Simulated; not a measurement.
Results of a calculation; reference values are marked as such.
Excited configurations of Pu I: one electron is placed in a higher orbital outside [Rn] 5f6 7s1. The ground configuration is [Rn] 5f6 7s2. Code: a radial shooting solver on a logarithmic mesh with Libxc functionals. Model: Dirac Kohn-Sham, PBE, spin-unpolarised, spherical densities, finite nucleus; open shells fill j = l - 1/2 first; Fermi nuclear charge, rms radius 5.8948 fm. Excitation = E - E(ground); binding = E(ion) - E, where the ion is the core of charge +1; n* = 1/sqrt(2 binding) in atomic units, and the quantum defect is n - n*.

| outer orbital | excitation (eV) | binding (eV) | n* | quantum defect | eigenvalue (eV) | <r> (bohr) |
|---|---|---|---|---|---|---|
| 6d3/2 | 2.339 | 3.962 | 1.853 | 4.147 | -1.207 | 3.762 |
| 6f5/2 | 5.374 | 0.928 | 3.830 | 2.170 | -0.428 | 16.86 |
| 7p1/2 | 2.538 | 3.763 | 1.901 | 5.099 | -1.895 | 5.433 |
| 7d3/2 | 4.846 | 1.455 | 3.058 | 3.942 | -0.718 | 11.89 |
| 7f5/2 | 5.652 | 0.650 | 4.576 | 2.424 | -0.367 | 28.44 |

The Delta-SCF ionisation energy is 6.301 eV (NIST Atomic Spectra Database: 6.026 eV, measured). Self-interaction in the functional shifts the binding energies and quantum defects, so they are the method's values and not measured ones. Spin polarisation and multiplet splitting are left out, so open shells lie too high by an amount that depends on their filling.

Beside tabulated values, note that spin-unpolarised runs miss the spin-polarisation part of the exchange energy of open shells.

Cost: 7 timed runs behind this took 0.26 to 0.38 s of wall time each (median 0.29 s), on one thread (processor not recorded).
